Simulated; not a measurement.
Bk XXI, 77 electrons, occupied as [Xe] 4f14 5d9.

All-electron calculation, scalar-relativistic Kohn-Sham, BLYP, spin-polarised, spherical densities, finite nucleus; open shells are filled with parallel spins first (spin-orbit coupling, left out, can overturn this in heavy ions); Fermi nuclear charge, rms radius 5.82 fm (estimated from 0.836 A^(1/3) + 0.57 fm). Program: a radial shooting solver on a logarithmic mesh with Libxc functionals.

Energy parts (hartree):
| part | energy |
|---|---|
| total | -31921.2510 |
| kinetic | 38414.0241 |
| electron-nucleus | -80347.1234 |
| Hartree | 10515.9350 |
| exchange-correlation | -504.0868 |

Orbitals (lengths in bohr, moments of r in powers of bohr; r(max) is where P^2 peaks):
orbital  occ.  eigenvalue (hartree)    r(max)      <r>  <1/r>
1s up       1             -4869.544  0.007360  0.01260  135.3
1s down     1             -4869.544  0.007360  0.01260  135.3
2s up       1             -942.5246   0.04444  0.05284  31.93
2s down     1             -942.5142   0.04444  0.05284  31.93
2p up       3             -771.0422   0.03857  0.04999  25.86
2p down     3             -771.0330   0.03857  0.04999  25.86
3s up       1             -253.9192    0.1262   0.1365  11.71
3s down     1             -253.9146    0.1262   0.1365  11.71
3p up       3             -206.8851    0.1303   0.1419  10.03
3p down     3             -206.8801    0.1303   0.1419  10.03
3d up       5             -169.2755    0.1068   0.1294  9.239
3d down     5             -169.2675    0.1068   0.1294  9.239
4s up       1             -78.22781    0.2800   0.2934  5.140
4s down     1             -78.21813    0.2800   0.2934  5.139
4p up       3             -62.85033    0.3017   0.3180  4.461
4p down     3             -62.84146    0.3017   0.3180  4.461
4d up       5             -48.51696    0.3040   0.3285  4.032
4d down     5             -48.50653    0.3040   0.3284  4.032
4f up       7             -33.79119    0.2607   0.3188  3.701
4f down     7             -33.78023    0.2607   0.3188  3.701
5s up       1             -29.35471    0.5691   0.5892  2.410
5s down     1             -29.31291    0.5688   0.5889  2.412
5p up       3             -24.26346    0.6304   0.6549  2.097
5p down     3             -24.21584    0.6301   0.6547  2.098
5d up       5             -19.11550    0.6922   0.7277  1.832
5d down     4             -19.06642    0.6919   0.7278  1.832

The highest occupied level is 5d down at -518.82 eV. The density falls to 0.001 e/bohr^3 at r = 1.74 bohr. The spin density at the nucleus is -27.44 e/bohr^3 (1s -0.95, 2s -8.28, 3s 1.22, 4s 7.41, 5s -26.84). Spin moment in Bohr magnetons: 1.

The calculation behind this took 0.29 s of wall time on one thread (processor not recorded).
